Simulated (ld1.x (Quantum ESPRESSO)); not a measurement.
Debugging a pseudopotential input (Ta (Z = 73), ld1.x (Quantum ESPRESSO) 7.5)

Command:

```bash
ld1.x < Ta.in > Ta.out
```

Input:

```
&input
   title='Ta', zed=73., rel=2, dft='REVPBE', iswitch=3,
   config='[Xe] 4f14 5d3 6s1.5 6p0.5', rel_dist='average',
   nld=5, rlderiv=2.55, eminld=-7.0, emaxld=5.0, deld=0.02
 /
 &inputp
   pseudotype=2, tm=.true., lloc=0,
   nlcc=.true., rcore=0.95,
   file_pseudopw='Ta.UPF', file_wfcaegen='ae.wfc', file_wfcncgen='nc.wfc', file_beta='beta', file_chi='chi'
 /
3
5P  2  1   6.00   0.00  1.75  1.75  0.0
5D  3  2   3.00   0.00  2.35  2.35  0.0
5S  1  1   2.00   0.00  1.75  1.75  0.0
 &test
   configts(1)='5s2 5p6 5d3 6s1.5 6p0.5'
 /
```

This is an input that runs to its end, with one change: angular momentum of 5S typed wrongly. The unchanged file is no sound one. The potential misses its own reference levels by up to 1.6 eV, so it is not fit for use. ld1.x takes every shell without a wave as core, so the model core holds the 6p, 6s electrons as well and exchange and correlation see them twice. This cancels in the reference configuration, but the file is broken for other ones, and its errors say nothing about a proper core correction.

Problem. How does the run end?

Solution. The program refuses the input: "read_psconfig: ps-label wrong?".

```
Program LD1 v.7.5

 %%%%%%%%%%%%%%%%%%%%%%%%%%%%%%%%%%%%%%%%%%%%%%%%%%%%%%%%%%%%%%%%%%%%%%%%%%%%%%
     Error in routine read_psconfig (3):
     ps-label wrong?
 %%%%%%%%%%%%%%%%%%%%%%%%%%%%%%%%%%%%%%%%%%%%%%%%%%%%%%%%%%%%%%%%%%%%%%%%%%%%%%

     stopping ...
```
